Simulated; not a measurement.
Candidate structures and what became of them. PbH2. Multiplicity 1 throughout.

Method: frozen-core CCSD(T)/def2-TZVP with def2 ECPs, restricted as run.

|  | start | first stationary point | final structure | point group | ΔE (kcal/mol) |
|---|---|---|---|---|---|
| A | bent 150 | minimum | same bonds, bent, 90° | C2v | 0.0 |
| B | bent 120 | minimum | same bonds, bent, 90° | C2v | 0.0 |
| C | linear | saddle of order 2 (D∞h; linear; against the end: H–Pb 1.66 against 1.84 Å; sorted bond angles differing by up to 90°) | same bonds, bent, 90° | C2v | 0.0 |
| D | bent 90 | minimum | same bonds, bent, 90° | C2v | 0.0 |

A symmetric start tends to keep its symmetry and may stop on a saddle point; such points were followed down their imaginary modes. ΔE is the electronic energy of the final structure above the lowest one found. Bonds are judged by distance (1.2 times the sum of covalent radii, 1.32 for bridging hydrogen, 1.5 where pieces are held stiffly; atoms across a flat four-ring of two O, N, S or halogen bridges, and doubly bridged s-block atoms, are not joined). A few starts can't show that the lowest structure is among them.
Frozen orbitals beyond the core potentials: 4. Spin–orbit coupling is left out, which matters for heavy atoms.
